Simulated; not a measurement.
The numbers below are computed, except where a source is named.
Polarisability of the einsteinium ion Es+, [Rn] 5f11 7s1, at imaginary frequency. Level of theory: scalar-relativistic Kohn-Sham, exchange-only LDA, spin-polarised, spherical densities, finite nucleus; open shells are filled with parallel spins first (spin-orbit coupling, left out, can overturn this in heavy ions); Fermi nuclear charge, rms radius 5.85 fm (estimated from 0.836 A^(1/3) + 0.57 fm) (a radial shooting solver on a logarithmic mesh with Libxc functionals). Response by self-consistent Sternheimer equations with the Hartree and adiabatic exchange-only LDA kernel, the relativistic mass of each level held fixed and spin-orbit coupling left out.

| w (hartree) | alpha1(iw) (bohr^3) |
|---|---|
| 0.00266 | 51.19 |
| 0.0143 | 50.88 |
| 0.0360 | 49.26 |
| 0.0697 | 44.76 |
| 0.118 | 36.79 |
| 0.186 | 27.30 |
| 0.280 | 19.09 |
| 0.413 | 13.28 |
| 0.605 | 9.418 |
| 0.892 | 6.672 |
| 1.35 | 4.500 |
| 2.12 | 2.734 |
| 3.59 | 1.402 |
| 6.94 | 0.5384 |
| 17.5 | 0.1200 |

Static values: alpha1 = 51.20 bohr^3 (7.587 angstrom^3; uncoupled 86.21). C6 = 453.1, triple-dipole C9 = 15250 atomic units. One-pole (London) frequency 4 C6 / (3 alpha1^2) = 0.230 hartree, against 0.329 for minus the highest occupied eigenvalue.

Run time: the run behind this needed 4.4 s (wall time) on one thread (processor not recorded).
